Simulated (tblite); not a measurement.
Compound: C₇H₁₄FP.
Cartesian coordinates in Å at the GFN2-xTB level; atoms count from 1:
```xyz
23
C7H14FP angstrom
C     -1.430   -1.097    1.015
C     -0.865   -0.070    0.029
C     -0.663   -0.714   -1.342
C     -1.855    1.090   -0.110
C      0.447    0.509    0.579
P      1.320    1.708   -0.603
C      2.426    0.192   -0.599
C      1.714   -0.371    0.628
F      1.523   -1.734    0.575
H     -1.610   -0.638    1.985
H     -2.373   -1.490    0.643
H     -0.743   -1.928    1.149
H     -0.214    0.005   -2.028
H     -0.026   -1.591   -1.271
H     -1.621   -1.024   -1.754
H     -1.461    1.844   -0.792
H     -2.039    1.560    0.854
H     -2.803    0.731   -0.503
H      0.229    0.957    1.553
H      2.027    2.347    0.434
H      2.239   -0.423   -1.479
H      3.497    0.358   -0.502
H      2.278   -0.194    1.551
```

Level: GFN2-xTB in tblite, geometry and Hessian alike; calculated harmonic values, unscaled, isolated species. The method is semi-empirical: single wavenumbers can be off by several per cent or more. Modes of hydrogen on phosphorus can be 10 to 20 % off. One conformer, not necessarily the lowest.

Harmonic wavenumbers (cm⁻¹): 93.4, 117.6, 172.2, 198.2, 203.8, 235.0, 280.2, 293.9, 303.4, 373.8, 387.5, 424.4, 444.7, 458.5, 628.4, 684.2, 719.4, 756.0, 789.9, 850.8, 879.1, 925.5, 963.9, 967.2, 969.8, 986.9, 1030.2, 1038.5, 1056.5, 1064.4, 1110.9, 1129.5, 1171.5, 1209.6, 1240.6, 1248.7, 1272.8, 1313.2, 1317.2, 1402.9, 1408.5, 1430.5, 1432.0, 1485.3, 1489.7, 1490.8, 1506.0, 1506.3, 1510.4, 2206.9, 2910.2, 2928.6, 2984.0, 2996.4, 3001.9, 3004.7, 3024.1, 3027.3, 3032.1, 3034.2, 3041.7, 3055.9, 3067.9.

A = 1734, B = 1311, C = 935.7 MHz; mass 148.082 u (most abundant isotopes); point group C1, symmetry number 1.

What is the zero-point energy?

Half the sum of the wavenumbers: 42645 cm⁻¹ = 510.14 kJ/mol.

Entropy at 500 K, 1 bar (ideal gas, RRHO, classical rotation)?

Translation 181.93, rotation 129.47, vibration 212.98: S = 524.4 J/(mol K).

And Cp and H(500 K) − H(0)?

Cp = 275.02 J/(mol K), of which vibrations give 241.76 (their classical limit is 63 R = 523.8); H(500 K) − H(0) = 76.12 kJ/mol without the zero-point energy, 59.49 from vibrations.

How do the functions run with temperature in this model?

```csv
T (K),S (J/(mol K)),Cp (J/(mol K)),H − H(0) (kJ/mol),G − H(0) (kJ/mol),ln q(vib)
50,239.1,45.5,1.83,-10.13,0.12
100,279.6,75.1,4.84,-23.13,0.80
298.15,408.4,178.0,29.98,-91.78,5.64
373.15,452.5,216.9,44.80,-124.07,7.71
750,652.7,357.2,155.92,-333.59,18.42
1000,763.3,411.2,252.41,-510.93,25.23
```

q(vib) and H(0) count from the zero-point level.

Blend soft modes into free rotors: weight 1/[1 + (100 cm⁻¹/ν̃)⁴] for the oscillator and the rest for a rotor with moment μB/(μ + B), μ = h/(8π²ν), B = 10⁻⁴⁴ kg m². What vibrational entropy results?

208.37 J/(mol K) in place of 212.98, which changes −T·S at 500 K by +2.31 kJ/mol.

What must be added to the electronic energy to get the Gibbs energy at 500 K and 1 bar?

ZPE + [H(500 K) − H(0)] − T·S = 510.14 + 76.12 − 262.19 = 324.07 kJ/mol.

Hindered rotation and anharmonicity are outside this model. Other conformers, if any are populated, would add a mixing term that is left out. The structure is chiral; the term R ln 2 for an equal mix with its mirror image is left out.
